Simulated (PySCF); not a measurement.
Ga(H)(OH)2(NH3) (GaH₆NO₂), SMILES N.[OH][GaH][OH] (of its parts, which are bonded in the computed structure), neutral, multiplicity 1. Atoms are numbered in the order given.

```xyz
10

Ga    -0.3042    -0.1342     0.2747
H     -1.4621    -1.1224     0.6495
O      1.3918    -0.3150     0.9429
H      1.4309    -0.5885     1.8697
O     -0.7314     1.5873    -0.1565
H     -0.0797     2.2075     0.2022
N      0.3793    -0.6388    -1.6596
H     -0.0397    -1.4321    -2.1489
H      1.3808    -0.8156    -1.5336
H      0.2620     0.2047    -2.2281
```

Geometry optimised at TPSSh-D3(BJ)/def2-SVP. The structure was generated by enumeration; whether it is a known compound was not checked. The values are those of a single conformer.

Two levels are set side by side: PBE/pcSseg-1 (PySCF) and KT2/pcSseg-1 (PySCF). GIAO shifts against H2O (¹⁷O), NH3 (¹⁵N), TMS (¹H) at the same level; non-relativistic, no solvent, atoms listed together averaged. Differences are taken from unrounded values.

```json
[
 {"quantity": "δ(¹H) of H2 (ppm)", "KT2": "5.17"},
 {"quantity": "δ(¹⁵N) of N7 (ppm)", "KT2": "46.4"}
]
```

Problem. What does PBE give, and how far is it from KT2? (An estimate is asked for; the answer gives what the named calculation found.)

Solution. 
| quantity | PBE | PBE minus KT2 |
|---|---|---|
| δ(¹H) of H2 (ppm) | 5.20 | 0.03 |
| δ(¹⁵N) of N7 (ppm) | 50.1 | 3.6 |

Rough cost on one machine, each run with all the roots and properties that it gave: KT2 against PBE within a factor of 2.
